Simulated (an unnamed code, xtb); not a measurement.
One start relaxed at several levels (xtb for GFN2-xTB, else the unnamed code in def2-TZVP; the unnamed code runs restricted): H8Si4, drawn as [SiH3][Si][SiH2][SiH3].

```xyz
12

Si     1.1343     1.5075     0.3684
Si     1.4303    -0.6550    -0.0996
Si    -0.2844    -1.8246     0.7231
Si    -0.8009     2.1828    -0.5173
H      1.4884    -0.8352    -1.5576
H      2.6840    -1.1242     0.5085
H     -1.5324    -1.3569     0.1022
H     -0.3557    -1.6246     2.1779
H     -0.0906    -3.2519     0.4281
H     -1.0012     3.6111    -0.2313
H     -0.7706     1.9682    -1.9715
H     -1.9010     1.4029     0.0689
```
Charge 0, spin multiplicity 1.

Bonds are judged by distance (1.2 times the sum of covalent radii, 1.32 for bridging hydrogen, 1.5 where pieces are held stiffly; atoms across a flat four-ring of two O, N, S or halogen bridges, and doubly bridged s-block atoms, are not joined).

```tsv
level	first stationary point	lowering from it (kcal/mol)	final structure	point group	Si–Si bonds (Å)	Si–H bonds (Å)	lowest mode (cm⁻¹)	rough cost (core-s, shared machine)
GFN2-xTB	very flat minimum (lowest mode 13 cm⁻¹; its symmetry is not resolved)	0.0	same bonds	C1	2.310 to 2.311	1.461 to 1.482	13	-
PBE-D3(BJ)	minimum	0.0	formed Si–H (bonds: 9 H–Si, 3 Si–Si)	C1	2.291 to 2.391	1.491 to 1.728	81	500
```

GFN2-xTB: Another start of this set ends 4.53 kcal/mol lower at this level ([SiH2]1[SiH2][SiH2][SiH2]1; D4h).
PBE-D3(BJ): Another start of this set ends 27.7 kcal/mol lower at this level ([SiH2]1[SiH2][SiH2][SiH2]1; D2d).
